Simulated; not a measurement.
C₂H₉GaN₂, SMILES `NC[CH](N)[GaH2]` at its PBE0-D4/def2-TZVP geometry, where that method's forces vanish. Charge 0, multiplicity 1.

```tsv
atom	x (Å)	y (Å)	z (Å)
N1	-1.332	1.789	0.361
C2	-0.767	0.795	-0.530
C3	-0.214	-0.434	0.155
N4	0.533	-1.342	-0.781
Ga5	1.612	-0.568	0.908
H6	-2.105	1.394	0.883
H7	-0.637	2.070	1.043
H8	0.031	1.276	-1.109
H9	-1.543	0.515	-1.257
H10	-0.997	-1.001	0.660
H11	0.143	-2.268	-0.881
H12	0.681	-0.933	-1.694
H13	1.927	-1.735	1.901
H14	2.668	0.444	0.341
```

Problem. For each bond, give half the difference of the two atoms' forces along it (eV/Å; positive pushes the atoms apart) under PBE-D4, r2SCAN-D4, B3LYP-D4, ωB97M-V in def2-TZVPP. (Estimate.)

Solution. Computed: 
| bond | length (Å) | PBE-D4 | r2SCAN-D4 | B3LYP-D4 | ωB97M-V |
| --- | --- | --- | --- | --- | --- |
| N1–C2 | 1.449 | 0.10 | 0.18 | 0.23 | 0.25 |
| N1–H6 | 1.013 | 0.24 | 0.00 | -0.04 | -0.07 |
| N1–H7 | 1.014 | 0.25 | 0.01 | -0.05 | -0.08 |
| C2–C3 | 1.512 | -0.07 | 0.01 | 0.05 | 0.11 |
| C2–H8 | 1.097 | 0.12 | -0.04 | -0.12 | -0.13 |
| C2–H9 | 1.100 | 0.13 | -0.03 | -0.11 | -0.15 |
| C3–N4 | 1.502 | 0.08 | 0.21 | 0.25 | 0.23 |
| C3–Ga5 | 1.979 | 0.17 | 0.06 | 0.21 | 0.01 |
| C3–H10 | 1.091 | 0.08 | -0.06 | -0.17 | -0.14 |
| N4–Ga5 | 2.148 | 0.08 | 0.05 | 0.26 | 0.11 |
| N4–H11 | 1.010 | 0.19 | -0.02 | -0.08 | -0.09 |
| N4–H12 | 1.011 | 0.22 | 0.00 | -0.08 | -0.08 |
| Ga5–H13 | 1.565 | -0.03 | -0.09 | -0.08 | -0.08 |
| Ga5–H14 | 1.568 | -0.02 | -0.09 | -0.07 | -0.08 |

B3LYP here is the variant with VWN-RPA as its local correlation; programs differ in this.

Wall-clock times of runs on this molecule (14 atoms): PBE-D4/def2-TZVPP single point, 1.5 s; PBE0-D4/def2-TZVPP single point, 1.8 s; B3LYP-D4/def2-TZVPP single point, 2.8 s; B97M-V/def2-TZVPP single point, 4 s; PBE0-D4/def2-TZVP relaxation, 59 s; PBE0-D4/def2-TZVP vibrational analysis, 1.8 min. They ran on 4 threads of AMD EPYC 9R45. The hosts were shared, and the program was a development build.
